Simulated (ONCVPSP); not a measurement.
PBEsol ONCV dataset for protactinium (Pa), scalar-relativistic all-electron reference.

protactinium, optimised norm-conserving Vanderbilt (ONCV), made with ONCVPSP 4.0.1 (PBEsol, scalar-relativistic). Core [Rn], reference 5f2 6d2 7s1. Waves: 7s: rc 3.15 bohr, ncon 5, nbas 9, qcut 2.1 1/bohr, 2 projectors, debl 0.7 Ha; p scattering state at 0.05 Ha: rc 3.45 bohr, ncon 5, nbas 7, qcut 2.2 1/bohr, 3 projectors, debl 3.9 Ha; 6d: rc 4.00 bohr, ncon 3, nbas 8, qcut 3.6 1/bohr, 1 projector; 5f: rc 1.30 bohr, ncon 3, nbas 6, qcut 9.1 1/bohr, 1 projector. Local part: polynomial inside 0.95 bohr (lpopt 4, dvloc0 0 Ha). Core correction: Teter function, fcfact 2.25, rcfact 1.3.

(1) Is a potential produced?

## Answers

(1) No. ONCVPSP 4.0.1 stopped with "ERROR pspot: first pseudo wave function has node, program will stop": the optimised pseudo-wave of the first projector has a node, so the radial equation cannot be inverted for a potential. It happened in the s channel.

The ONCVPSP run behind this lasted 0.79 s of wall time on one thread (processor not recorded).
